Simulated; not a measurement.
Reactions of `BCB(O)F`.

Computed with an electronic-structure code on PBE0-D4/def2-TZVP structures; ΔE is electronic, products minus reactants. CCSD(T)/CBS is the MP2 limit (def2-TZVPP, def2-QZVPP) plus CCSD(T) − MP2 in def2-TZVPP, frozen cores. This one scheme is used for every species. DFT in def2-TZVPP. For Ge outer-core shells are correlated without core-valence functions, which leaves a few kJ/mol of doubt a bond. Scalar relativity is left out up to krypton. Each species was taken in one conformer, which may not be the lowest.

```
                                                              reaction  PBE-D4 (kJ/mol)  B97M-V (kJ/mol)
                               `BCB(O)F` + `BNC` → `BN(B)C` + `CB(O)F`              -80              -84
                                     `BCB(O)F` + H–F → `OB(F)F` + `BC`             -115             -133
`BCB(O)F` + `[CH3][GeH]([NH2])[F]` → `B[NH][GeH]([CH3])[F]` + `CB(O)F`             -130             -131
                         `BCB(O)F` + `[SiH3]S` → `BS[SiH3]` + `CB(O)F`              -89              -86
                    `BCB(O)F` + `[NH2][GeH3]` → `BC[NH][GeH3]` + `OBF`               92              110
                         `BCB(O)F` + `O[SiH3]` → `OB(F)O[SiH3]` + `BC`             -102             -116
                               `BCB(O)F` + `N#CO` → `BOC#N` + `CB(O)F`             -109             -114
                           `BCB(O)F` + `N=CCl` → `B/N=C\Cl` + `CB(O)F`             -126             -119
                                  `BCB(O)F` + CH₃SH → `CSB(O)F` + `BC`              -48              -50
                                         `BCB(O)F` + H₂ → `OBF` + `BC`               -1               -4
```

Problem. Give the CCSD(T)/CBS values in the same order. (An estimate is asked.)

Solution. Computed: -90, -119, -132, -86, 107, -112, -119, -109, -46, -6 kJ/mol.

Largest T1 diagnostic: 0.016, for `BOC#N`.

Wall times of runs on species here (2 to 12 atoms): PBE-D4/def2-TZVPP single point (23 runs), 0.1 to 5.5 s each; B97M-V/def2-TZVPP single point (23 runs), 0.15 to 19 s each; MP2/def2-QZVPP single point (14 runs), 4.3 to 42 s each; PBE0-D4/def2-TZVP vibrational analysis (23 runs), 0.15 s to 4.8 min each. They ran on 2 to 4 threads of various AMD EPYC, Arm Neoverse and Intel Xeon processors (where recorded). Some hosts were shared, so the times are rough. The program was a development build.
